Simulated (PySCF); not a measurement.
The aim was a calculation of H₆AlO₂Si₂, doublet, at a GFN2-xTB geometry (such geometries of metal compounds can be far from the true shape) (the spin is typed, not shown lowest) with MP2/STO-3G (PySCF).

The PySCF input:
```python
from pyscf import gto, scf, mp

mol = gto.M(
    atom='''
Al   -0.02698009   -0.40702412    0.04274690
O    -1.39877031    0.07977984    0.89955735
Si   -2.72988943    0.55834387    1.73074908
H    -2.74818189   -0.22675223    2.96476467
H    -3.87857814    0.26998013    0.87225771
H    -2.57225849    1.98996200    1.98552104
O     1.38427311   -0.29244768   -0.87818295
Si    2.75557733   -0.17311954   -1.77079069
H     2.54611838   -0.99960202   -2.95937437
H     3.84060494   -0.67649878   -0.92880390
H     2.91938344    1.24242671   -2.10048748
''',
    basis='sto-3g',
    spin=1,
    verbose=4,
    charge=1,
)

mf = scf.UHF(mol)
mf.kernel()

pt = mp.MP2(mf)
pt.kernel()
print('E(MP2) = %.10f' % pt.e_tot)
```

What the program printed (banner, timings and long lists left out):

```
Traceback (most recent call last):
  File "input.py", line 3, in <module>
  File "site-packages/pyscf/gto/mole.py", line 119, in M
  File "site-packages/pyscf/gto/mole.py", line 2604, in build
  File "site-packages/pyscf/gto/mole.py", line 2392, in nelec
RuntimeError: Electron number 62 and spin 1 are not consistent
Note mol.spin = 2S = Nalpha - Nbeta, not 2S+1
```

Q: Find the mistake and give the fix.

A: The charge was typed as 1. The program stops before any SCF cycle: `RuntimeError: Electron number 62 and spin 1 are not consistent`. Mend: charge=0.
```diff
     spin=1,
-    charge=1,
 )
```
The mended run converges to -961.58217 Eh.
